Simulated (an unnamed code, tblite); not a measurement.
Removing and adding an electron: Mn(dadMe)Br2 (C₄H₈Br₂MnN₂). Charge 0, multiplicity 6. Geometry: PBE-D4/def2-SVP. The unnamed code, gas phase; energy differences of separate SCF runs; the oxidised species was run as a quintet alone; the reduced species was run as a quintet alone.

```xyz
17

Mn   -0.747    0.216    1.333
N    -0.612    1.023   -0.633
C    -1.510    2.008   -1.195
C     0.199    0.340   -1.396
C     1.013   -0.691   -0.773
N     0.716   -1.052    0.446
C     1.531   -2.013    1.157
H    -2.550    1.720   -0.930
H    -1.413    2.103   -2.298
H    -1.322    2.994   -0.720
H     0.277    0.526   -2.486
H     1.859   -1.142   -1.330
H     2.387   -2.385    0.555
H     1.903   -1.531    2.086
H     0.901   -2.871    1.474
Br   -3.089   -0.145    1.451
Br    0.457    0.900    3.260
```

The xTB rows come from tblite. HOMO above LUMO, or a gap near zero within one spin, warns that the state may not be the lowest or that an electron is smeared out. The order of the spin states hangs on the level: the quartet lies 0.06 eV below the sextet at PBE-D4/def2-TZVP, but 0.24 eV above it at r2SCAN-D4/def2-TZVP. The quartet is doubtful at PBE-D4/def2-TZVP (⟨S²⟩ 4.22, where a pure state has 3.75). The quartet is doubtful at r2SCAN-D4/def2-TZVP (⟨S²⟩ 4.45, where a pure state has 3.75).

| level | −HOMO (eV) | vertical IE (eV) | −LUMO (eV) | vertical EA (eV) | HOMO–LUMO gap (eV) | IE − EA (eV) |
| --- | --- | --- | --- | --- | --- | --- |
| GFN1-xTB | – | 12.16 | – | 6.99 | – | 5.17 |
| GFN2-xTB | – | 11.91 | – | 7.73 | – | 4.19 |

Problem. Estimate the rows for PBE-D4/def2-TZVP, r2SCAN-D4/def2-TZVP.

Solution. 
| level | −HOMO (eV) | vertical IE (eV) | −LUMO (eV) | vertical EA (eV) | HOMO–LUMO gap (eV) | IE − EA (eV) | remarks |
| --- | --- | --- | --- | --- | --- | --- | --- |
| PBE-D4/def2-TZVP | 5.05 | 7.48 | 4.36 | – | 0.69 | – | gap within one spin near zero (+1 quintet), spin-contaminated (⟨S²⟩ 6.16) (+1 quintet) |
| r2SCAN-D4/def2-TZVP | 5.43 | 7.79 | 4.38 | – | 1.05 | – | spin-contaminated (⟨S²⟩ 6.27) (+1 quintet) |

Relaxing the oxidised species (PBE-D4/def2-SVP) changes its energy by -0.47 eV at PBE-D4/def2-TZVP, so the adiabatic ionisation energy to this nearest minimum is 7.01 eV.  Run but left out: PBE0-D4/def2-TZVP (charge +1 quintet: ⟨S²⟩ 6.42, where a pure state has 6.00); PBE-D4/def2-TZVP, r2SCAN-D4/def2-TZVP, PBE0-D4/def2-TZVP (charge -1 quintet: ⟨S²⟩ 6.64 to 6.89, where a pure state has 6.00).   HOMO and LUMO are the levels of the spin that leaves or enters (xTB has no such levels and no spin-polarisation term). Other spin states of the ions may lie lower, which would lower the ionisation energy or raise the affinity. Raw xTB energy differences between charge states are shifted by several eV; the methods need an empirical correction for them.

Wall-clock times with 17 atoms in the input: PBE-D4/def2-TZVP single point in the unnamed code (3 runs), 19 to 29 s each on 4 threads; r2SCAN-D4/def2-TZVP single point in the unnamed code (2 runs), 47 to 65 s each on 4 threads. They ran on Arm Neoverse V2. Each time covers all that its run computed. The hosts were shared, so the times are rough. The unnamed code was a development build.
